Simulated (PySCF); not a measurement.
## Simulated absorption spectrum

C4H5F3OS.
Z-matrix (Å and degrees, PBE0-D3(BJ)/def2-SVP geometry), rows numbered from 1:
```
C 
C   1  1.5156
S   2  1.8171  1  113.55
C   3  1.7601  2   98.46  1   -81.36
O   4  1.1991  3  126.08  2     0.51
C   4  1.5478  3  112.91  2  -177.91
F   6  1.3190  4  110.38  3  -168.80
F   6  1.3309  4  110.02  3    71.14
F   6  1.3310  4  110.69  3   -48.13
H   1  1.0989  2  110.79  3    63.65
H   1  1.0997  2  111.48  3   -57.48
H   1  1.1013  2  109.82  3  -177.34
H   2  1.1002  1  112.04  3   117.85
H   2  1.1000  1  111.60  3  -120.68
```

The calculation used TDDFT B3LYP/def2-SVPD, vertical, gas phase, core orbitals frozen in the response (PySCF 2.14.0, density-fitted response routines).

Computed states:

| state | E (eV) | f |
| --- | --- | --- |
| S1 | 4.59 | 0.0001 |
| S2 | 5.34 | 0.088 |
| S3 | 6.18 | 0.0006 |
| S4 | 6.73 | 0.0006 |
| S5 | 7.08 | 0.076 |
| S6 | 7.28 | 0.039 |
| S7 | 7.40 | 0.0008 |
| S8 | 7.61 | 0.0056 |
| S9 | 7.87 | 0.0076 |
| S10 | 7.88 | 0.013 |

Each state is given a Gaussian of 0.3 eV full width at half maximum, with ε(max) = 2.175×10⁸ f / Δν̃ (Δν̃ the width in cm⁻¹). The cross-section is σ = 3.8235×10⁻²¹ ε cm², given in Mb (10⁻¹⁸ cm²). The width is an assumption, not a result. The curve ends short of the highest state used, and states not computed would add to its high-energy end.

(1) Give the broadened spectrum and its maxima.

(2) Coming from long wavelengths, where does ε first pass 100 L mol⁻¹ cm⁻¹?

(3) On this curve, what absorbance would a 10⁻⁴ mol/L sample give at 254 nm over a 1 cm path?

Results:

(1) 
E (eV), σ (Mb) and a bar:
```
     4.14       0.00 
     4.23       0.00 
     4.32       0.00 
     4.41       0.02 
     4.50       0.04 
     4.59       0.05 
     4.68       0.04 
     4.77       0.02 
     4.86       0.03 
     4.95       0.31 
     5.04       2.07 ##
     5.13       8.28 ########
     5.22      20.15 ####################
     5.31      29.75 #############################
     5.40      26.67 ##########################
     5.49      14.52 ##############
     5.58       4.80 #####
     5.67       0.96 #
     5.76       0.12 
     5.85       0.02 
     5.94       0.04 
     6.03       0.11 
     6.12       0.19 
     6.21       0.22 
     6.30       0.15 
     6.39       0.07 
     6.48       0.05 
     6.57       0.11 
     6.66       0.31 
     6.75       1.22 #
     6.84       4.95 #####
     6.93      14.05 ##############
     7.02      25.46 #########################
     7.11      30.56 ##############################
     7.20      27.14 ###########################
     7.28      20.92 #####################
```

Maxima: 270 nm (4.59 eV), ε about 13, made up of S1 (100%); 232 nm (5.33 eV), ε about 7900, made up of S2 (100%); 200 nm (6.19 eV), ε about 58, made up of S3 (100%); 174 nm (7.11 eV), ε about 8000, made up of S5 (82%) and S6 (18%) (ε in L mol⁻¹ cm⁻¹; maxima over ε = 5, shares over 10%).

(2) At about 250 nm (4.96 eV), 0.37 eV above S1.

(3) 254 nm is 4.881 eV, where ε is about 15 L mol⁻¹ cm⁻¹, so A = ε c l ≈ 0.0015 (Beer–Lambert, with the gas-phase spectrum and the assumed width).

All these states lie below the vertical ionisation energy of 10.11 eV (ΔSCF).

One conformer stands for the species.

Cost: the TDDFT B3LYP/def2-SVPD run behind this (14 atoms in its input) took 2.7 min (wall time) on one thread (processor not recorded).
